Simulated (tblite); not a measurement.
Compound: C6H9ClO2.
Atom-mapped SMILES: `[CH3:1][O:2][C@@:3]1([CH3:4])[CH2:5][C@@H:6]1[C:7](=[O:8])[Cl:9]` (hydrogens: H10, H11, H12 on C1; H13, H14, H15 on C4; H16, H17 on C5; H18 on C6)

Cartesian coordinates in Å at the GFN2-xTB level; atoms count from 1:
```xyz
18
C6H9ClO2 angstrom
C     -1.874    1.215   -0.612
O     -1.185    0.085   -1.113
C     -0.218   -0.452   -0.278
C     -0.676   -0.907    1.087
C      0.873   -1.172   -0.977
C      1.183    0.208   -0.421
C      2.045    0.325    0.738
O      2.335   -0.495    1.550
Cl     2.690    1.980    0.904
H     -2.570    0.941    0.186
H     -2.435    1.617   -1.453
H     -1.176    1.973   -0.242
H     -1.522   -1.582    0.969
H      0.127   -1.428    1.596
H     -0.984   -0.063    1.702
H      0.821   -1.256   -2.051
H      1.330   -2.008   -0.471
H      1.227    1.026   -1.126
```

All values are computed: GFN2-xTB (tblite) harmonic vibrations without scaling, gas phase. This tight-binding method is rough: wavenumbers can miss measured ones by several per cent, in bad cases by 10 to 20. One conformer, not necessarily the lowest.

Harmonic wavenumbers (cm⁻¹): 47.1, 82.6, 117.3, 140.4, 181.3, 204.7, 264.5, 308.9, 328.7, 380.6, 408.2, 445.3, 521.9, 613.3, 719.9, 735.9, 839.5, 882.5, 914.4, 971.3, 996.3, 1059.1, 1061.8, 1076.7, 1081.6, 1105.9, 1126.0, 1155.4, 1247.6, 1286.7, 1355.1, 1399.0, 1402.2, 1437.4, 1466.5, 1472.6, 1482.2, 1490.5, 1806.2, 2936.7, 2949.8, 3025.2, 3029.2, 3031.3, 3072.0, 3081.6, 3096.8, 3122.6.

A = 2176, B = 887.1, C = 769.7 MHz; mass 148.029 u (most abundant isotopes); point group C1, symmetry number 1.

Question: Zero-point energy?

Answer: ½Σν̃ = 30481 cm⁻¹ = 364.64 kJ/mol.

Question: What is S at 200 K and 1 bar for an ideal gas of classical rigid rotors and harmonic oscillators?

Answer: Translation 162.88, rotation 119.54, vibration 79.49: S = 361.9 J/(mol K).

Question: And Cp and H(200 K) − H(0)?

Answer: Cp = 120.62 J/(mol K), of which vibrations give 87.37 (their classical limit is 48 R = 399.1); H(200 K) − H(0) = 15.50 kJ/mol without the zero-point energy, 8.85 from vibrations.

Question: What must be added to the electronic energy to get the Gibbs energy at 200 K and 1 bar?

Answer: ZPE + [H(200 K) − H(0)] − T·S = 364.64 + 15.50 − 72.38 = 307.76 kJ/mol.

Question: Blend soft modes into free rotors: weight 1/[1 + (100 cm⁻¹/ν̃)⁴] for the oscillator and the rest for a rotor with moment μB/(μ + B), μ = h/(8π²ν), B = 10⁻⁴⁴ kg m². What vibrational entropy results?

Answer: 74.82 J/(mol K) in place of 79.49, which changes −T·S at 200 K by +0.93 kJ/mol.

Question: How do the functions run with temperature in this model?

Answer: 
```tsv
T (K)	S (J/(mol K))	Cp (J/(mol K))	H − H(0) (kJ/mol)	G − H(0) (kJ/mol)	ln q(vib)
50	248.1	54.1	2.06	-10.34	0.46
100	293.6	79.6	5.42	-23.94	1.60
298.15	417.2	159.1	29.22	-95.17	6.83
373.15	456.1	188.2	42.26	-127.93	8.77
500	517.3	231.1	68.95	-189.72	12.00
750	623.3	290.9	134.79	-332.69	18.10
1000	712.7	329.4	212.66	-499.99	23.73
```

q(vib) and H(0) count from the zero-point level.

Hindered rotation and anharmonicity are outside this model. Other conformers, if any are populated, would add a mixing term that is left out. The structure is chiral; the term R ln 2 for an equal mix with its mirror image is left out.

Timing: the GFN2-xTB harmonic vibrations run behind this (18 atoms in its input) took 1.1 s of wall time on one thread of Arm Neoverse N1. The host was shared with other jobs, which can slow a run.
